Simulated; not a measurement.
C3H5F3O can be A, `OC(F)(CF)CF`, or B, `COC(F)C(F)F`.

Computed with an electronic-structure code on PBE0-D4/def2-TZVP structures; ΔE is electronic, products minus reactants. CCSD(T)/CBS adds triple-zeta CCSD(T) − MP2 to the extrapolated MP2 energy (def2 sets, frozen cores). DFT in def2-TZVPP. B3LYP here is the variant with VWN-RPA as its local correlation; programs differ in this. Each species was taken in one conformer, which may not be the lowest.

A:

Z-matrix (Å, degrees):
```
C
F 1 1.387
C 1 1.514 2 108.2
C 1 1.519 2 107.0 3 -121.8
O 1 1.370 2 109.6 3 116.3
F 3 1.375 1 109.9 2 -66.8
H 3 1.092 1 108.8 2 52.9
H 3 1.092 1 109.8 2 173.4
F 4 1.382 1 108.2 2 -73.7
H 4 1.090 1 110.7 2 45.7
H 4 1.093 1 110.2 2 168.2
H 5 0.965 1 107.9 2 75.2
```

B:

Z-matrix (Å, degrees):
```
C
O 1 1.416
H 1 1.092 2 111.1
H 1 1.096 2 110.7 3 121.7
H 1 1.088 2 106.7 3 -119.3
C 2 1.361 1 114.1 3 -66.3
C 6 1.522 2 107.8 1 -172.2
F 6 1.374 2 111.5 1 68.2
H 6 1.101 2 112.4 1 -51.3
F 7 1.352 6 109.0 2 173.1
F 7 1.345 6 110.6 2 -68.0
H 7 1.095 6 111.0 2 53.1
```

Problem. Which is lower in electronic energy at CCSD(T)/CBS, and by how much? (Estimate.)

Solution. Computed: A, by 34.3 kJ/mol.

Problem. Give E(B) − E(A) in kJ/mol with MP2/def2-TZVPP, CCSD(T)/def2-SVP, PBE-D4, PBE0-D4, B3LYP-D4, LDA (SPW92), CCSD/def2-TZVPP. (An estimate is asked.)

Solution. The calculation gave: MP2/def2-TZVPP 33.1, CCSD(T)/def2-SVP 26.5, PBE-D4 27.4, PBE0-D4 29.3, B3LYP-D4 27.1, LDA (SPW92) 29.9, CCSD/def2-TZVPP 30.5. None reverses the order clearly.

Problem. Does the order hold for the free energy at 298.15 K (harmonic terms from PBE0-D4)? (An estimate is asked.)

Solution. Computed: Yes: G(B) − G(A) = +32.1 kJ/mol, for one conformer each.

Largest T1 diagnostic: 0.012.

Leaving LDA and LC-ωPBE aside and taking each functional with its dispersion term where it has one, the values, not all of them listed here, spread over 6.2 kJ/mol, from BLYP-D4 to ωB97M-V. LDA lies +3.9 kJ/mol from PBE without D4. In def2-TZVPP, CCSD(T) changes the Hartree–Fock value by +9.9 kJ/mol (the triples alone add +0.3 kJ/mol) and MP2 changes it by +12.2 kJ/mol.

Wall-clock times of runs on species here (12 atoms): BLYP-D4/def2-TZVPP single point (2 runs), 1.4 to 2.2 s each; LC-wPBE/def2-TZVPP single point (2 runs), 1.8 to 2.7 s each; B3LYP-D4/def2-TZVPP single point (2 runs), 3.2 to 5 s each; wB97M-V/def2-TZVPP single point (2 runs), 7.5 to 12 s each; PBE0-D4/def2-TZVP relaxation (2 runs), 22 to 33 s each; CCSD(T)/def2-TZVPP single point (2 runs), 5.7 to 8.4 min each. They ran on 4 to 8 threads of Arm Neoverse V2. The hosts were shared, so the times are rough. The program was a development build.
